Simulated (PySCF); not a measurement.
Compound: C7H9N3Si.
Numbering: `[CH3:1][c:2]1[cH:3][c:4]([SiH3:5])[c:6]2[n:7][nH:8][n:9][c:10]2[cH:11]1`

Probes without a nucleus sit at each ring's centroid and 1 Å off its mean plane on both sides; NICS is minus the shielding there, NICSzz its component along the normal. Level: GIAO PBE0/pcSseg-1 (PySCF, non-relativistic, gas phase) on the GFN2-xTB geometry, one conformer.

Rings: 1. C2–C3–C4–C6–C10–C11; 2. C6–N7–N8–N9–C10.

```csv
set,NICS(0),"NICS(1), two faces","NICS(1)zz, two faces"
P,-16.1,-15.3 / -15.3,-39.1 / -39.1
Q,-7.4,-10.3 / -10.3,-24.6 / -24.6
```

Q: Which set (ppm) belongs to which ring?

A: P = 2, Q = 1.
- 1 (6-membered carbocycle; formal bonds all aromatic): mean NICS(1)zz -24.6 ppm, shielded. The ring is flat and has no four-coordinate atom; by the NICS criterion it is aromatic, though in fused rings the probe also feels the neighbouring ring.
- 2 (5-membered ring with 3 N; formal bonds all aromatic): mean NICS(1)zz -39.1 ppm, shielded. For a flat ring without four-coordinate atoms the NICS criterion counts such a value as aromatic, though in fused rings the probe also feels the neighbouring ring.

Q: How do the rings differ in shape?

A: 
```csv
ring,bond lengths (Å),rms pucker (Å),HOMA,nearest outside atom to a NICS(1) probe (Å)
1,"1.417, 1.372, 1.407, 1.431, 1.401, 1.371",0.00,0.84,hydrogen 2.63
2,"1.341, 1.308, 1.309, 1.342, 1.431",0.00,0.90,hydrogen 2.29
```

HOMA = 1 − mean of α(R − Ropt)² over the ring bonds, with Krygowski's 1993 parameters (CC: Ropt 1.388 Å, α 257.7 Å⁻²; CN: Ropt 1.334 Å, α 93.52 Å⁻²; NN: Ropt 1.309 Å, α 130.33 Å⁻²).

Cost: about 2.5 min of CPU time on one thread; the machine was shared, so the figure is rough. This is the whole shielding run at PBE0/pcSseg-1, SCF included.
